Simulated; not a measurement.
Results of a calculation; reference values are marked as such.
Neutral francium, configuration [Rn] 7s1. Code: a radial shooting solver on a logarithmic mesh with Libxc functionals. Model: Dirac Kohn-Sham, BLYP, spin-unpolarised, spherical densities, finite nucleus; Fermi nuclear charge, rms radius 5.6951 fm.

X-ray form factor f0, the Fourier transform of the density (f0(0) = 87):

sin(theta)/lambda (1/angstrom),f0 (electrons)
0.05,85.338
0.1,81.698
0.15,77.428
0.2,73.045
0.25,68.863
0.3,65.013
0.4,58.242
0.5,52.397
0.6,47.296
0.8,39.089
1,32.887
1.25,26.821
1.5,22.139
2,16.398

The calculation behind this took 0.2 s on one thread (processor not recorded).
